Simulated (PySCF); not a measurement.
Match each property card to its molecule.

Structures:
1. `B[Si@@H](N)[SiH3]`
2. `C/N=C/[SiH]1O[SiH2]O[SiH2]O1`
3. `C[O+]([AlH3-])CC1CCC1`
4. `O=C=Nc1ccccc1F`
5. `FC(F)(Cl)Br`

Card P (geometry PBE0-D3(BJ)/def2-SVP):
- Rotational constants A, B, C: 2.039, 0.556, 0.469 GHz
- Static isotropic polarisability (CAM-B3LYP/def2-SVPD): 110.3 au
- 13C chemical shifts (computed TMS as zero) by class (GIAO PBE0/pcSseg-1): 179.6 (1 C), 57.5 (1 C) ppm
- Vertical ionisation energy (ΔSCF CAM-B3LYP/def2-SVPD): 9.48 eV
- Isotropic shieldings of nuclei other than C and H, by class (GIAO PBE0/pcSseg-1): -192 (1 N), 244 (2 O), 251 (1 O), 385 (2 Si), 391 (1 Si) ppm

Card Q (geometry PBE0-D3(BJ)/def2-SVP):
- Rotational constants A, B, C: 3.198, 0.947, 0.730 GHz
- Static isotropic polarisability (PBE0/def2-SVPD): 92.8 au
- Lowest singlet excitation (TDDFT PBE0/def2-SVPD): 5.11 eV (243 nm, f = 0.028)
- HOMO energy (PBE0/def2-SVPD): -7.12 eV
- Dipole moment (PBE0/def2-SVPD): 3.27 D
- Point group: Cs
- Strongest line among the 6 lowest singlet transitions (TDDFT PBE0/def2-SVPD): S4 at 6.49 eV (191 nm, f = 0.307)

Card R (geometry PBE0-D3(BJ)/def2-SVP):
- Rotational constants A, B, C: 3.177, 0.860, 0.776 GHz
- Static isotropic polarisability (CAM-B3LYP/def2-SVPD): 106.2 au
- Strongest line among the 10 lowest singlet transitions (TDDFT CAM-B3LYP/def2-SVPD): S7 at 8.10 eV (153 nm, f = 0.108)
- Dipole moment (CAM-B3LYP/def2-SVPD): 5.42 D
- Vertical ionisation energy (ΔSCF CAM-B3LYP/def2-SVPD): 9.61 eV
- Isotropic shieldings of nuclei other than C and H, by class (GIAO CAM-B3LYP/pcSseg-1): 311 (1 O), 400 (1 Al) ppm

Card S (geometry PBE0-D3(BJ)/def2-SVP):
* Rotational constants A, B, C: 3.868, 1.695, 1.480 GHz
* Static isotropic polarisability (wB97X-D/def2-SVPD): 50.7 au
* Dipole moment (wB97X-D/def2-SVPD): 0.44 D
* Isotropic shieldings of nuclei other than C and H, by class (GIAO KT2/pcSseg-2): 142 (2 F), 442 (1 Cl), 1420 (1 Br) ppm
* 13C chemical shifts (computed TMS as zero) by class (GIAO KT2/pcSseg-2): 152.1 (1 C) ppm
* Vertical ionisation energy (ΔSCF wB97X-D/def2-SVPD): 11.47 eV
* Lowest singlet excitation (TDDFT wB97X-D/def2-SVPD): 5.85 eV (212 nm, f = 0.008)

Card T (geometry PBE0-D3(BJ)/def2-SVP):
* Rotational constants A, B, C: 5.107, 2.901, 2.109 GHz
* Static isotropic polarisability (CAM-B3LYP/def2-SVPD): 84.6 au
* Isotropic shieldings of nuclei other than C and H, by class (GIAO PBE0/pcSseg-1): -19 (1 B), 265 (1 N), 392 (1 Si), 464 (1 Si) ppm
* Point group: C1
* Lowest triplet excitation (Tamm–Dancoff) (TDA CAM-B3LYP/def2-SVPD): 3.23 eV

Each SMILES stands for a single optimised conformer of the isolated species, non-relativistic unless stated; the electronic structure was computed with PySCF and density fitting. NMR classes are plain means over equivalent atoms (diastereotopic ones count apart unless rotation or inversion swaps them), as if these changed places fast.

Task: Which card belongs to which structure?

Result: P = 2, Q = 4, R = 3, S = 5, T = 1. What ties each card to its structure:
- 1 (card T), BH8NSi2, monoisotopic mass 89.0 u, 4 heavy atoms: an asymmetric top with C = 2.109 GHz, the highest such constant on the cards; polarisability 84.6 au for 48 electrons.
- 2 (card P), C2H9NO3Si3, monoisotopic mass 179.0 u, 9 heavy atoms: 2 C in 2 classes; the least shielded carbon (179.6 ppm) is a C=N carbon; an asymmetric top with C = 0.469 GHz, the lowest such constant on the cards; polarisability 110.3 au for 94 electrons.
- 3 (card R), C6H15AlO, monoisotopic mass 130.1 u, 8 heavy atoms: an asymmetric top with C = 0.776 GHz; polarisability 106.2 au for 72 electrons; dipole 5.42 D.
- 4 (card Q), C7H4FNO, monoisotopic mass 137.0 u, 10 heavy atoms: an asymmetric top with C = 0.730 GHz; polarisability 92.8 au for 70 electrons; dipole 3.27 D.
- 5 (card S), CBrClF2, monoisotopic mass 163.9 u, 5 heavy atoms: 1 C in 1 class; an asymmetric top with C = 1.480 GHz; polarisability 50.7 au for 76 electrons; dipole 0.44 D. NMR values of atoms bound to Br lack the spin–orbit term that these neighbours bring.

Wall times: KT2/pcSseg-2 NMR shielding (5 atoms), 21 s; TDDFT PBE0/def2-SVPD (14 atoms), 32 s; TDDFT wB97X-D/def2-SVPD (5 atoms), 32 s; PBE0/pcSseg-1 NMR shielding (2 runs, 12 to 18 atoms), 11 to 77 s each; PBE0-D3(BJ)/def2-SVP geometry optimisation (5 runs, 5 to 23 atoms), 18 s to 12 min each; CAM-B3LYP/pcSseg-1 NMR shielding (23 atoms), 96 s; TDDFT CAM-B3LYP/def2-SVPD (3 runs, 12 to 23 atoms), 61 s to 11 min each. They ran on one thread of various AMD EPYC, Arm Neoverse and Intel Xeon processors. The times give a sense of scale, and aren't a controlled comparison. The hosts were shared with other jobs.
